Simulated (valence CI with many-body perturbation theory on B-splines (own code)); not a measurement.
Pa⁸⁶⁺: electric-dipole lines

Method: valence CI with perturbative core correlation (CI+MBPT): three valence electrons over a frozen Dirac-Fock core [He], a basis of 11 s, 11 p, 10 d, 8 f, 5 g, 2 h functions for each j, with the one-electron correlation potential Σ1, the two-electron term Σ2, the three-electron term Σ3, Breit, model QED; selected CI, second order for the rest, scaled by the run's own slope (own B-spline code, finite nucleus).

The last digits are not significant, and no measured levels were compared; by estimate large intervals hold to a few tenths of a per cent, small ones and those within an open d or f shell to about a per cent.

Lines 1 to 50 of 554 in falling wavelength, among levels below 27334 eV, chosen from the strongest by gf and those to the six lowest levels. Wavelengths and rates use the calculated energies. Electric multipoles are in the length gauge with retardation, E1 and E2 with the static RPA response of the core. Weak lines are less certain than strong ones. Lines between different terms over intervals too small for the method are left out, as are lines whose strength nearly cancels. The highest levels of a list are the least certain.

Levels are named by their leading jj configuration (3d3/2^4 stands for four electrons in 3d with j = 3/2), which in mixed levels can hold well under half, so a name can repeat and another be missing. Letters in brackets count levels of one name in rising energy.

```
λ vac (Å)                       Upper                       Lower   A (s⁻¹)  S (a.u.)
    412.2      (2s 2p1/2 5g7/2) J=9/2      (2s 2p1/2 5f5/2) J=7/2  8.17e+08  2.82e-01
    374.2       (2p1/2^2 5f7/2) J=7/2       (2p1/2^2 5d5/2) J=5/2  1.94e+09  4.01e-01
    362.4      (2s 2p1/2 5f7/2) J=5/2      (2s 2p1/2 5d5/2) J=3/2  1.90e+09  2.68e-01
    361.1  (2s 2p1/2 5f7/2) J=7/2 [b]  (2s 2p1/2 5d5/2) J=5/2 [b]  1.98e+09  3.68e-01
    358.2  (2s 2p1/2 5f7/2) J=7/2 [a]  (2s 2p1/2 5d5/2) J=5/2 [a]  2.19e+09  3.97e-01
    354.8      (2s 2p1/2 5f7/2) J=9/2      (2s 2p1/2 5d5/2) J=7/2  2.27e+09  5.01e-01
    342.2          (2s^2 5f7/2) J=7/2          (2s^2 5d5/2) J=5/2  2.53e+09  4.00e-01
    183.8      (2s 2p1/2 5f5/2) J=3/2      (2s 2p1/2 5d3/2) J=1/2  1.14e+10  1.39e-01
    183.0  (2s 2p1/2 4f7/2) J=7/2 [a]  (2s 2p1/2 4d5/2) J=5/2 [a]  4.60e+09  1.11e-01
    182.4  (2s 2p1/2 5f5/2) J=5/2 [b]  (2s 2p1/2 5d3/2) J=3/2 [b]  1.29e+10  2.32e-01
    180.7       (2p1/2^2 5f5/2) J=5/2       (2p1/2^2 5d3/2) J=3/2  1.60e+10  2.80e-01
    179.1      (2s 2p1/2 4f7/2) J=9/2      (2s 2p1/2 4d5/2) J=7/2  4.94e+09  1.40e-01
    178.9  (2s 2p1/2 5f5/2) J=5/2 [a]  (2s 2p1/2 5d3/2) J=3/2 [a]  1.64e+10  2.77e-01
    178.1          (2s^2 5f5/2) J=5/2          (2s^2 5d3/2) J=3/2  1.66e+10  2.77e-01
    176.9      (2s 2p1/2 5f5/2) J=7/2      (2s 2p1/2 5d3/2) J=5/2  1.69e+10  3.68e-01
    174.2          (2s^2 4f7/2) J=7/2          (2s^2 4d5/2) J=5/2  5.35e+09  1.12e-01
    165.7       (2p1/2^2 5d5/2) J=5/2       (2p1/2^2 5p3/2) J=3/2  2.69e+10  3.62e-01
    165.6      (2s 2p1/2 5d5/2) J=7/2      (2s 2p1/2 5p3/2) J=5/2  2.68e+10  4.81e-01
    164.3  (2s 2p1/2 5d5/2) J=5/2 [a]  (2s 2p1/2 5p3/2) J=3/2 [a]  2.74e+10  3.59e-01
    163.8  (2s 2p1/2 5d5/2) J=5/2 [b]  (2s 2p1/2 5p3/2) J=3/2 [b]  2.35e+10  3.06e-01
    161.7      (2s 2p1/2 5d5/2) J=3/2      (2s 2p1/2 5p3/2) J=1/2  2.17e+10  1.82e-01
    161.6          (2s^2 5d5/2) J=5/2          (2s^2 5p3/2) J=3/2  2.82e+10  3.52e-01
    94.57  (2s 2p1/2 4f5/2) J=5/2 [b]  (2s 2p1/2 4d3/2) J=3/2 [b]  2.55e+10  6.39e-02
    93.82       (2p1/2^2 4f5/2) J=5/2       (2p1/2^2 4d3/2) J=3/2  3.21e+10  7.84e-02
    91.92  (2s 2p1/2 4f5/2) J=5/2 [a]  (2s 2p1/2 4d3/2) J=3/2 [a]  3.33e+10  7.65e-02
    91.58          (2s^2 4f5/2) J=5/2          (2s^2 4d3/2) J=3/2  3.40e+10  7.74e-02
    90.75      (2s 2p1/2 4f5/2) J=7/2      (2s 2p1/2 4d3/2) J=5/2  3.52e+10  1.04e-01
    84.96      (2s 2p1/2 4d5/2) J=7/2      (2s 2p1/2 4p3/2) J=5/2  7.24e+10  1.75e-01
    84.50       (2p1/2^2 4d5/2) J=5/2       (2p1/2^2 4p3/2) J=3/2  7.45e+10  1.33e-01
    83.81  (2s 2p1/2 4d5/2) J=5/2 [a]  (2s 2p1/2 4p3/2) J=3/2 [a]  7.49e+10  1.31e-01
    83.67      (2s 2p1/2 4d5/2) J=3/2      (2s 2p1/2 4p3/2) J=1/2  5.52e+10  6.38e-02
    83.44          (2s^2 4d5/2) J=5/2          (2s^2 4p3/2) J=3/2  7.47e+10  1.29e-01
    83.13  (2s 2p1/2 4d5/2) J=5/2 [b]  (2s 2p1/2 4p3/2) J=3/2 [b]  6.54e+10  1.11e-01
    49.66  (2s 2p1/2 5d3/2) J=3/2 [b]  (2s 2p1/2 5p1/2) J=1/2 [b]  4.40e+11  1.06e-01
    49.48      (2s 2p1/2 5d3/2) J=1/2  (2s 2p1/2 5p1/2) J=1/2 [b]  6.99e+11  8.36e-02
    49.01       (2p1/2^2 5d3/2) J=3/2       (2p1/2^2 5p1/2) J=1/2  8.31e+11  1.93e-01
    48.90          (2s^2 5d3/2) J=3/2          (2s^2 5p1/2) J=1/2  8.13e+11  1.88e-01
    48.88  (2s 2p1/2 5d3/2) J=3/2 [a]  (2s 2p1/2 5p1/2) J=1/2 [a]  8.27e+11  1.91e-01
    48.81      (2s 2p1/2 5d3/2) J=5/2      (2s 2p1/2 5p1/2) J=3/2  8.36e+11  2.88e-01
    48.28  (2s 2p1/2 5d3/2) J=3/2 [b]      (2s 2p1/2 5p1/2) J=3/2  3.76e+11  8.36e-02
    47.65      (2s 2p1/2 5p3/2) J=1/2     (2s 2p1/2 5s) J=1/2 [b]  8.44e+11  9.02e-02
    47.59  (2s 2p1/2 5p3/2) J=3/2 [b]     (2s 2p1/2 5s) J=1/2 [b]  5.44e+11  1.16e-01
    47.20       (2p1/2^2 5p3/2) J=3/2          (2p1/2^2 5s) J=1/2  1.01e+12  2.09e-01
    47.05          (2s^2 5p3/2) J=3/2             (2s^2 5s) J=1/2  9.60e+11  1.97e-01
    46.99  (2s 2p1/2 5p3/2) J=3/2 [a]     (2s 2p1/2 5s) J=1/2 [a]  1.01e+12  2.06e-01
    46.92      (2s 2p1/2 5p3/2) J=5/2         (2s 2p1/2 5s) J=3/2  1.02e+12  3.12e-01
    46.83  (2s 2p1/2 5p3/2) J=3/2 [b]         (2s 2p1/2 5s) J=3/2  4.24e+11  8.59e-02
    38.08      (2s 2p1/2 2p3/2) J=5/2          (2s^2 2p3/2) J=3/2  1.40e+10  2.29e-03
    36.06       (2p1/2^2 3d5/2) J=5/2       (2p1/2^2 3p3/2) J=3/2  2.40e+11  3.33e-02
    35.92  (2s 2p3/2 3d5/2) J=7/2 [a]  (2s 2p3/2 3p3/2) J=5/2 [a]  1.38e+11  2.53e-02
```

Timing: the run behind this needed 60 s of wall time on one thread of AMD EPYC 7R43 (Zen 3). The host was shared with other jobs.
